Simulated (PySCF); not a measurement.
Stepwise substitution at one centre (In N(CH3)2-I). All species are isolated molecules in the gas phase. One relaxed conformer stands for each flexible species; it need not be the lowest. Strings in code marks are SMILES.

The T1 excitation (TDA) from two functionals at the same geometries (PBE0-D3(BJ)/def2-SVP), both in PySCF: PBE-D3(BJ)/def2-TZVP and ωB97X-D3(BJ)/def2-TZVP. Excitations are Tamm–Dancoff values on a coarser integration grid. The basis has no diffuse functions, so Rydberg states are missing or too high.

```
species                                                                       PBE-D3(BJ)/def2-TZVP (eV)
----------------------------------------------------------------------------  -------------------------
0 of 3 N(CH3)2 replaced by I (`C[N](C)[In]([N](C)C)[N](C)C`)                                       2.62
1 of 3 N(CH3)2 replaced by I                                                                       2.24
2 of 3 N(CH3)2 replaced by I (`C[N](C)[In]([I])[I]` (C–N–In–I torsion 180°))                       2.01
3 of 3 N(CH3)2 replaced by I                                                                       2.74
```

Problem. What does ωB97X-D3(BJ)/def2-TZVP give for each?

Solution. 
- 0 of 3 N(CH3)2 replaced by I (`C[N](C)[In]([N](C)C)[N](C)C`): 3.98
- 1 of 3 N(CH3)2 replaced by I: 3.63
- 2 of 3 N(CH3)2 replaced by I (`C[N](C)[In]([I])[I]` (C–N–In–I torsion 180°)): 3.49
- 3 of 3 N(CH3)2 replaced by I: 3.91
Over these rows, drawn at random from the members with no instability flagged (it was tested for open shells, ions and some series alone), PBE minus ωB97X-D3(BJ): mean -1.35 eV, from -1.48 eV to -1.18 eV.
